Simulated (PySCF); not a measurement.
# C5H9Cl3Si: full NMR table

| Item | Value |
| --- | --- |
| Formula | C5H9Cl3Si |
| SMILES | C/C([SiH3])=C(/Cl)CC(Cl)Cl |
| InChI | InChI=1S/C5H9Cl3Si/c1-3(9)4(6)2-5(7)8/h5H,2H2,1,9H3/b4-3- |
| Point group of the computed structure | C1 |
| Degrees of unsaturation | 1 |
| Carbon signals | 5 |
| Proton signals | 4 |

Molfile (atoms numbered from 1):
```
C5H9Cl3Si
     RDKit          3D

 18 17  0  0  0  0  0  0  0  0999 V2000
   -0.9090   -0.8437   -1.3994 C   0  0  0  0  0  0  0  0  0  0  0  0
   -0.9617   -0.1085   -0.0911 C   0  0  0  0  0  0  0  0  0  0  0  0
   -2.5699    0.7349    0.4575 Si  0  0  0  0  0  4  0  0  0  0  0  0
    0.1053   -0.0376    0.6966 C   0  0  0  0  0  0  0  0  0  0  0  0
   -0.0175    0.8497    2.1892 Cl  0  0  0  0  0  0  0  0  0  0  0  0
    1.4706   -0.6241    0.4811 C   0  0  0  0  0  0  0  0  0  0  0  0
    2.4966    0.4731    0.2354 C   0  0  0  0  0  0  0  0  0  0  0  0
    2.0971    1.3768   -1.2438 Cl  0  0  0  0  0  0  0  0  0  0  0  0
    4.1253   -0.2228    0.0731 Cl  0  0  0  0  0  0  0  0  0  0  0  0
   -1.8226   -0.6775   -1.9620 H   0  0  0  0  0  0  0  0  0  0  0  0
   -0.0692   -0.5063   -2.0037 H   0  0  0  0  0  0  0  0  0  0  0  0
   -0.8047   -1.9158   -1.2339 H   0  0  0  0  0  0  0  0  0  0  0  0
   -2.3404    2.1739    0.5686 H   0  0  0  0  0  0  0  0  0  0  0  0
   -3.0003    0.1661    1.7341 H   0  0  0  0  0  0  0  0  0  0  0  0
   -3.5708    0.4598   -0.5753 H   0  0  0  0  0  0  0  0  0  0  0  0
    1.7782   -1.1765    1.3732 H   0  0  0  0  0  0  0  0  0  0  0  0
    1.4562   -1.3091   -0.3664 H   0  0  0  0  0  0  0  0  0  0  0  0
    2.5280    1.1938    1.0550 H   0  0  0  0  0  0  0  0  0  0  0  0
  1  2  1  0
  2  3  1  0
  2  4  2  0
  4  5  1  0
  4  6  1  0
  6  7  1  0
  7  8  1  0
  7  9  1  0
  1 10  1  0
  1 11  1  0
  1 12  1  0
  3 13  1  0
  3 14  1  0
  3 15  1  0
  6 16  1  0
  6 17  1  0
  7 18  1  0
M  END
```

Non-relativistic Hamiltonian, no solvent model, fast rotation and ring inversion assumed for equivalent nuclei, single conformer. Shieldings: GIAO PBE0/pcSseg-1; GFN2-xTB geometry; PySCF 2.14.

Shifts are taken against calculated references (same method and geometry level): TMS for 1H (σref 31.72) and 13C (σref 186.93) and 29Si (σref 349.16).

```tsv
carbon	δC, type	δH (multiplicity)	HMBC from (2–3 bonds)	span of the C tensor (ppm)
C1	20.8, CH3	2.22 (s)	H13/H14/H15	28
C2	141.6, C	–	H13/H14/H15, H16/H17, H10/H11/H12	209
C4	149.5, C	–	H18, H13/H14/H15, H16/H17, H10/H11/H12	174
C6	53.0, CH2	3.06 (d)	H18	45
C7	85.8, CH	6.17 (t)	H16/H17	64
```

Other nuclei:
```
      atoms  nucleus                        environment  δ (ppm)  σ (ppm)
H13/H14/H15       1H  hydrogen on a silicon bonded to C     4.27    27.44
        Si3     29Si           silicon bonded to C, 3 H    -69.3    418.5
```

1. Carbon types of the structure: 2 × C, 1 × CH, 1 × CH2, 1 × CH3, leaving 3 H on heteroatoms.
2. δC 149.5, 141.6: fully substituted alkene carbon; the olefinic region.
3. δC 85.8: sp3 CH bonded to 2 Cl; 2 electronegative neighbours deshield it.
4. δC 20.8: allylic methyl carbon; saturated and bonded to C and H only.
5. δH 6.17: hydrogen on an sp3 CH bonded to 2 Cl; its carbon carries Cl, which withdraws density.
6. δH 3.06: hydrogen on an allylic sp3 CH2; allylic position.

Carbons that carry Cl, above all several Cl atoms, come out too deshielded, partly because spin–orbit coupling is missing. Shifts are as computed. Against solution values, carbons near 30 ppm lie about +3 ppm off and those near 130 ppm about +5 ppm; carbons on Cl a further +6 ppm. Of 1211 compounds with measured shifts, 218 miss one by over three times the rms of a fit or turn the order of signals round; such compounds aren't used in these exercises. Multiplicities follow the n + 1 count of equivalent neighbours, as no J values were calculated; m marks all less simple cases, F and P coupling included.

Timing: the PBE0/pcSseg-1 NMR shielding run behind this (18 atoms in its input) took 94 s of wall time on one thread of Arm Neoverse N1, with a peak memory of 1.1 GiB. The host was shared with other jobs, which can slow a run.
